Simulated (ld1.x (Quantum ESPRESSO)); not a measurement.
PBE ultrasoft dataset for Mn, scalar-relativistic all-electron reference.

Input for ld1.x (Quantum ESPRESSO) 7.5:

```
&input
   title='Mn', zed=25., rel=1, dft='PBE', iswitch=3,
   config='[Ar] 3d5 4s2 4p0',
   nld=3, rlderiv=2.40, eminld=-8.0, emaxld=5.0, deld=0.04
 /
 &inputp
   pseudotype=3, tm=.true., lloc=-1, rcloc=1.80,
   nlcc=.false.,
   which_augfun='PSQ', rmatch_augfun_nc=.true.,
   file_pseudopw='Mn.UPF', file_wfcaegen='ae.wfc', file_wfcncgen='nc.wfc', file_beta='beta', file_chi='chi', file_wfcusgen='us.wfc'
 /
6
3S  1  0   2.00   0.00  1.30  1.70  0.0
4S  2  0   2.00   0.00  1.30  1.70  0.0
3P  2  1   6.00   0.00  1.35  1.80  0.0
4P  3  1   0.00   0.00  1.35  1.80  0.0
3D  3  2   5.00   0.00  1.70  2.20  0.0
3D  3  2   0.00  -0.20  1.70  2.20  0.0
 &test
   configts(1)='3s2 3p6 3d5 4s2 4p0'
 /
```

Command:

```bash
ld1.x < Mn.in > Mn.out
```

The program printed (shortened: banner, matrices, multipoles, cross overlaps and the repeated all-electron block are left out):

```
Program LD1 v.7.5
     --------------------------- All-electron run ----------------------------

     Mn
     scalar relativistic calculation

     atomic number is 25.00
     dft =PBE   lsd =0 sic =0 latt =0  beta=0.20 tr2=1.0E-14
     Exchange-correlation= PBE
                           (   1   4   3   4   0   0   0)
     mesh =1187 r(mesh) = 100.09544 a.u. xmin = -7.00 dx = 0.01250
     1 Ry =  13.60569312 eV, c = 137.03599908

     n l     nl                  e(Ry)          e(Ha)          e(eV)
     1 0     1S 1( 2.00)      -472.5632      -236.2816     -6429.5493
     2 0     2S 1( 2.00)       -54.6792       -27.3396      -743.9485
     2 1     2P 1( 6.00)       -46.3180       -23.1590      -630.1890
     3 0     3S 1( 2.00)        -6.3120        -3.1560       -85.8792
     3 1     3P 1( 6.00)        -4.0125        -2.0063       -54.5931
     3 2     3D 1( 5.00)        -0.4977        -0.2488        -6.7709
     4 0     4S 1( 2.00)        -0.3753        -0.1877        -5.1069
     4 1     4P 1( 0.00)        -0.1007        -0.0504        -1.3704

     final scf error:  4.0E-15 reached in  30 iterations

     Etot =   -2316.594182 Ry,   -1158.297091 Ha,  -31518.869530 eV

     Ekin =    2342.158424 Ry,    1171.079212 Ha,   31866.688766 eV
     Encl =   -5530.002709 Ry,   -2765.001355 Ha,  -75239.519833 eV
     Eh   =     975.096519 Ry,     487.548260 Ha,   13266.864008 eV
     Exc  =    -103.846416 Ry,     -51.923208 Ha,   -1412.902472 eV

     normalization and overlap integrals

     s(1S/1S) =  1.000000  <r> =   0.0609  <r2> =    0.0050  r(max) =   0.0400
     s(2S/2S) =  1.000000  <r> =   0.2794  <r2> =    0.0922  r(max) =   0.2331
     s(2P/2P) =  1.000000  <r> =   0.2471  <r2> =    0.0751  r(max) =   0.1885
     s(3S/3S) =  1.000000  <r> =   0.8515  <r2> =    0.8370  r(max) =   0.7361
     s(3P/3P) =  1.000000  <r> =   0.9042  <r2> =    0.9647  r(max) =   0.7547
     s(3D/3D) =  1.000000  <r> =   1.2233  <r2> =    2.0288  r(max) =   0.7642
     s(4S/4S) =  1.000000  <r> =   3.0940  <r2> =   11.1372  r(max) =   2.5058
     s(4P/4P) =  1.000000  <r> =   4.5354  <r2> =   24.7127  r(max) =   3.4251

     ------------------------ End of All-electron run ------------------------

     --------------------- Generating US pseudopotential ---------------------

      Generating local potential from pseudized AE potential:
      Matching radius rcloc =   1.8000

      Local pseudo, rcloc= 1.788 Estimated cut-off energy=     7.73 Ry
      Wfc-us  3S rcutus= 1.701  Estimated cut-off energy=    19.54 Ry
      Wfc-us  4S rcutus= 1.701  Estimated cut-off energy=    40.36 Ry
      Wfc-us  3P rcutus= 1.788  Estimated cut-off energy=    27.10 Ry
      Wfc-us  4P rcutus= 1.788  Estimated cut-off energy=    51.45 Ry
      Wfc-us  3D rcutus= 2.184  Estimated cut-off energy=    24.68 Ry
      Wfc-us  3D rcutus= 2.184  Estimated cut-off energy=    33.31 Ry

     Q pseudized with Bessel functions
     Expected ecutrho=     177.4734 due to l1=  1   l2=  2

     ------------------- End of pseudopotential generation -------------------

     Computing logarithmic derivative in   2.39862
     Computing logarithmic derivative in   2.39862
     Computing the partial wave expansion
     R is outside the sphere for l=    0 j= 0.00
     R is outside the sphere for l=    0 j= 0.00
     R is outside the sphere for l=    1 j= 0.00
     R is outside the sphere for l=    1 j= 0.00
     R is outside the sphere for l=    2 j= 0.00
     R is outside the sphere for l=    2 j= 0.00

     ---------------------- Testing the pseudopotential ----------------------

     Mn
     scalar relativistic calculation

     atomic number is 25.00   valence charge is 15.00
     dft =PBE   lsd =0 sic =0 latt =0  beta=0.20 tr2=1.0E-14
     mesh =1187 r(mesh) = 100.09544 xmin = -7.00 dx = 0.01250

     n l     nl             e AE (Ry)        e PS (Ry)    De AE-PS (Ry)
     1 0     3S   1( 2.00)       -6.31200       -6.31196       -0.00004
     2 1     3P   1( 6.00)       -4.01252       -4.01248       -0.00004
     3 2     3D   1( 5.00)       -0.49765       -0.49763       -0.00003
     2 0     4S   1( 2.00)       -0.37535       -0.37534       -0.00001
     3 1     4P   1( 0.00)       -0.10072       -0.10072       -0.00000

     eps = 2.8E-16  iter =  6

     Etot =   -2316.594182 Ry,   -1158.297091 Ha,  -31518.869530 eV
     Etotps =  -209.177285 Ry,    -104.588643 Ha,   -2846.001950 eV

     Ekin =      31.252712 Ry,      15.626356 Ha,     425.214808 eV
     Encl =    -403.875590 Ry,    -201.937795 Ha,   -5495.007333 eV
     Ehrt =     175.998386 Ry,      87.999193 Ha,    2394.580035 eV
     Ecxc =     -22.311746 Ry,     -11.155873 Ha,    -303.566765 eV
     Epseu=       9.758952 Ry,       4.879476 Ha,     132.777306 eV

     ---------------------- End of pseudopotential test ----------------------
```

Generation and configuration tests took about 2.5 s on one core of a shared server CPU.

Transferability test of the new file with ld1.x, input:

```
&input
   title='Mn', zed=25., rel=1, dft='PBE', iswitch=2,
   config='[Ar] 3d5 4s2 4p0'
 /
 &test
   file_pseudo='Mn.UPF', nconf=8,
   configts(1)='3s2 3p6 3d5 4s2 4p0',
   configts(2)='3s2 3p6 3d5 4s1 4p0',
   configts(3)='3s2 3p6 3d5 4s0 4p0',
   configts(4)='3s2 3p6 3d4 4s0 4p0',
   configts(5)='3s2 3p6 3d5.5 4s1.5 4p0',
   configts(6)='3s1 3p6 3d5 4s2 4p0',
   configts(7)='3s2 3p6 3d5 4s0 4p1',
   configts(8)='3s2 3p6 3d4 4s2 4p0'
 /
```

```bash
ld1.x < Mn.test.in > Mn.test.out
```

Pseudopotential blocks of its output, shortened (energy terms left out; the distinct warnings before each block abridged to one line each):

```
     ---------------------- Testing the pseudopotential ----------------------

     n l     nl             e AE (Ry)        e PS (Ry)    De AE-PS (Ry)
     1 0     3S   1( 2.00)       -6.31200       -6.31196       -0.00004
     2 1     3P   1( 6.00)       -4.01252       -4.01248       -0.00004
     3 2     3D   1( 5.00)       -0.49765       -0.49763       -0.00003
     2 0     4S   1( 2.00)       -0.37535       -0.37534       -0.00001
     3 1     4P   1( 0.00)       -0.10072       -0.10072       -0.00000

     eps = 2.7E-16  iter =  6

     Etot =   -2316.594182 Ry,   -1158.297091 Ha,  -31518.869530 eV
     Etotps =  -209.177285 Ry,    -104.588643 Ha,   -2846.001950 eV

     ---------------------- End of pseudopotential test ----------------------

          ---------------------- Testing the pseudopotential ----------------------

     n l     nl             e AE (Ry)        e PS (Ry)    De AE-PS (Ry)
     1 0     3S   1( 2.00)       -6.91644       -6.91574       -0.00070
     2 1     3P   1( 6.00)       -4.61791       -4.61722       -0.00068
     3 2     3D   1( 5.00)       -1.09569       -1.09588        0.00019
     2 0     4S   1( 1.00)       -0.87298       -0.87296       -0.00002
     3 1     4P   1( 0.00)       -0.52869       -0.52912        0.00043

     eps = 3.0E-15  iter =  9

     Etot =   -2315.975618 Ry,   -1157.987809 Ha,  -31510.453542 eV
     Etotps =  -208.558693 Ry,    -104.279346 Ha,   -2837.585572 eV
     dEtot_ae =       0.618564 Ry
     dEtot_ps =       0.618592 Ry,   Delta E=      -0.000029 Ry

     ---------------------- End of pseudopotential test ----------------------

          ---------------------- Testing the pseudopotential ----------------------

     n l     nl             e AE (Ry)        e PS (Ry)    De AE-PS (Ry)
     1 0     3S   1( 2.00)       -7.62193       -7.62115       -0.00078
     2 1     3P   1( 6.00)       -5.32345       -5.32264       -0.00082
     3 2     3D   1( 5.00)       -1.78734       -1.78838        0.00104
     2 0     4S   1( 0.00)       -1.42860       -1.42904        0.00043
     3 1     4P   1( 0.00)       -1.02115       -1.02280        0.00165

     eps = 2.3E-16  iter =  9

     Etot =   -2314.829120 Ry,   -1157.414560 Ha,  -31494.854637 eV
     Etotps =  -207.411966 Ry,    -103.705983 Ha,   -2821.983558 eV
     dEtot_ae =       1.765062 Ry
     dEtot_ps =       1.765319 Ry,   Delta E=      -0.000257 Ry

     ---------------------- End of pseudopotential test ----------------------

          BEWARE! Errors in PS-KS equations
     Warning: n=1, l=0 expected 0 nodes, found 1
     Warning: n=2, l=0 expected 1 nodes, found 2
     Warning: n=2, l=1 expected 0 nodes, found 1
     ---------------------- Testing the pseudopotential ----------------------

     n l     nl             e AE (Ry)        e PS (Ry)    De AE-PS (Ry)
     1 0     3S   1( 2.00)       -8.95436       -8.95436        0.00000
     2 1     3P   1( 6.00)       -6.63637       -6.63637        0.00000
     3 2     3D   1( 4.00)       -3.02839       -3.14126        0.11287  !
     2 0     4S   1( 0.00)       -2.21721       -2.21721        0.00000
     3 1     4P   1( 0.00)       -1.72124       -1.72124        0.00000

     eps = 5.0E-20  iter =  4

     Etot =   -2312.438988 Ry,   -1156.219494 Ha,  -31462.335241 eV
     Etotps =   -70.291982 Ry,     -35.145991 Ha,    -956.371131 eV
     dEtot_ae =       4.155194 Ry
     dEtot_ps =     138.885303 Ry,   Delta E=    -134.730110 Ry

     ---------------------- End of pseudopotential test ----------------------
```

The test run then stopped with an error in chargeps: “negative rho”.
